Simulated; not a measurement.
A set of 12 reactions (substitution), with CCSD(T)/CBS values in kJ/mol:

```
                                                                          reaction     ΔE
                                  `FC1CO1` + `[OH][GeH3]` → `[GeH3][O]C1CO1` + H–F   -6.5
                             `C=C(Cl)C(C)O` + `[SiH3]S` → `C=C(Cl)S[SiH3]` + `CCO`   31.7
                  `[SiH3][CH2][AlH][SiH2]Cl` + H–F → `FC[SiH3]` + `[AlH2][SiH2]Cl`  137.4
`CC(C)BCl` + `[NH2][Zr]([Cl])([Cl])[Cl]` → `CC(C)[NH][Zr]([Cl])([Cl])[Cl]` + `BCl`   48.8
                  `BB(C)CC` + `C[SiH2][NH][AlH2]` → `C[SiH2][N](C)[AlH2]` + `BBCC`   91.8
                                       `CC[SiH2]I` + `CCCO` → `CCCOCC` + `[SiH3]I`   71.2
                `C=C(F)/C(F)=C/F` + `[NH2][AlH2]` → `C=C(F)[NH][AlH2]` + `F/C=C/F`   22.3
                     `FC#C[CH2][GeH3]` + `N[SiH3]` → `[SiH3]N[CH2][GeH3]` + `C#CF`   64.3
                                               `BCSCF` + `O=CO` → `O=COCF` + `BCS`   28.0
                           `C=C(S)C[SeH]` + `O[SiH2]F` → `F[SiH2]OC[SeH]` + `C=CS`   67.9
                             `CCCCC` + `N[SiH2][AlH2]` → `CN[SiH2][AlH2]` + `CCCC`   43.7
                                        `C#C[TeH]` + `CC(O)F` → `C#COC(C)F` + H₂Te   85.5
```

Gas-phase electronic energies from the program, PBE0-D4/def2-TZVP geometries. CCSD(T)/CBS adds triple-zeta CCSD(T) − MP2 to the extrapolated MP2 energy (def2 sets, frozen cores). This one scheme is used for every species. Double bonds are as drawn, so ΔE can hold a change between cis and trans. Functionals use def2-TZVPP. B3LYP here is the variant with VWN-RPA as its local correlation; programs differ in this. def2 core potentials past Kr. For Ge, I, Se, Te, Zr outer-core shells are correlated without core-valence functions, which leaves a few kJ/mol of doubt a bond. Scalar relativity is left out up to krypton. Each species was taken in one conformer, which may not be the lowest. Close contacts that the SMILES don't draw, and that count in the energies: Cl···Al 2.50 Å in `[SiH3][CH2][AlH][SiH2]Cl`.

(1) Give the mean, mean absolute and largest difference (level minus CCSD(T)/CBS, kJ/mol) for: PBE-D4, r2SCAN-D4, PBE0-D4, B3LYP-D4, ωB97M-V, PBE, r2SCAN, B3LYP, HF/def2-TZVPP, CCSD(T)/def2-TZVPP, MP2/def2-QZVPP, SCS-MP2/def2-QZVPP, HF/CBS(def2), CCSD/CBS(def2). (Best estimate.)

The largest T1 diagnostic in the set is 0.016, for `O=CO` (customary mark 0.02).

CCSD(T)/CBS is a level of theory with its own doubt, and the functionals carry their triple-zeta basis error, so these figures describe this set and don't rank the functionals.

Results:

(1) Computed: 
| level | mean | mean absolute | largest |
| --- | --- | --- | --- |
| PBE-D4 | -3.2 | 6.9 | -19.2 |
| r2SCAN-D4 | -1.5 | 5.6 | -18.3 |
| PBE0-D4 | -2.0 | 5.2 | -18.8 |
| B3LYP-D4 | -5.9 | 7.5 | -19.0 |
| ωB97M-V | -1.6 | 4.6 | -13.7 |
| PBE | -3.1 | 9.1 | -18.4 |
| r2SCAN | -1.4 | 6.4 | -17.7 |
| B3LYP | -5.7 | 11.1 | -38.4 |
| HF/def2-TZVPP | -9.1 | 15.5 | -61.6 |
| CCSD(T)/def2-TZVPP | -2.2 | 3.1 | -5.8 |
| MP2/def2-QZVPP | 3.4 | 5.0 | 14.6 |
| SCS-MP2/def2-QZVPP | -0.5 | 2.3 | -6.1 |
| HF/CBS(def2) | -9.1 | 15.4 | -62.0 |
| CCSD/CBS(def2) | -0.5 | 2.1 | -8.2 |

Wall-clock times of runs on species here (2 to 18 atoms): PBE-D4/def2-TZVPP single point (47 runs), 0.2 to 13 s each on 2 to 4 threads, plus one NVIDIA H100 GPU for 4 of the runs; B3LYP-D4/def2-TZVPP single point (47 runs), 0.25 to 27 s each on 2 to 4 threads, plus one NVIDIA H100 GPU for 4 of the runs; B97M-V/def2-TZVPP single point (31 runs), 0.45 to 27 s each on 2 to 4 threads, plus one NVIDIA H100 GPU for 2 of the runs; MP2/def2-QZVPP single point (37 runs), 3.5 to 55 s each on 2 to 4 threads, plus one NVIDIA H100 GPU for 5 of the runs; CCSD(T)/def2-QZVPP single point (10 runs), 0.75 s to 8 min each on 2 to 4 threads, plus one NVIDIA H100 GPU for 2 of the runs; PBE0-D4/def2-TZVP vibrational analysis (30 runs), 1.2 s to 5.7 min each on 2 to 4 threads, plus one NVIDIA H100 GPU for one of the runs. They ran on various AMD EPYC, Arm Neoverse and Intel Xeon processors (where recorded). Some hosts and some GPUs were shared, so the times are rough. The program was a development build.
